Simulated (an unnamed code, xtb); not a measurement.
One start relaxed at several levels (xtb for GFN2-xTB, else the unnamed code in def2-TZVP; the unnamed code runs restricted): C4H6S (intended: SMILES CC1=C[C@H]1S), flat 2D drawing taken as the geometry.

```xyz
11

C      0.1396     1.3631    -1.3576
C     -0.2019     0.3758    -0.2665
C     -1.1956    -0.1929     0.7191
C      0.2000    -0.7656     0.6377
S      0.1059    -1.8374     1.6981
H      1.1645     0.9426    -1.4174
H     -0.8851     1.7837    -1.2979
H      0.3904     2.0882    -2.1589
H     -2.1855    -0.1913     1.1612
H      1.2488    -0.9128     0.3075
H      1.2190    -2.6535     1.9746
```
Charge 0, spin multiplicity 1.

The start has about Cs symmetry, which a relaxation tends to keep; saddle points are then followed down their imaginary modes, and whether a run stops on one can hang on numerical noise. Bonds are judged by distance (1.2 times the sum of covalent radii, 1.32 for bridging hydrogen, 1.5 where pieces are held stiffly; atoms across a flat four-ring of two O, N, S or halogen bridges, and doubly bridged s-block atoms, are not joined).

| level | first stationary point | lowering from it (kcal/mol) | final structure | point group | C–C bonds (Å) | C–S bonds (Å) | C–H bonds (Å) | lowest mode (cm⁻¹) | rough cost (core-s, shared machine) |
|---|---|---|---|---|---|---|---|---|---|
| GFN2-xTB | minimum | 0.0 | C=C/C=C/S | Cs | 1.331 to 1.447 | 1.757 | 1.076 to 1.082 | 40 | - |
| PBE-D3(BJ) | first-order saddle, 108i cm⁻¹ | 0.5 | C=C/C=C/S | C1 | 1.345 to 1.457 | 1.752 | 1.090 to 1.095 | 120 | 800 |

GFN2-xTB: The intended structure (SMILES CC1=C[C@H]1S) lies 18.3 kcal/mol higher at this level.
PBE-D3(BJ): The intended structure (SMILES CC1=C[C@H]1S) lies 25.0 kcal/mol higher at this level.
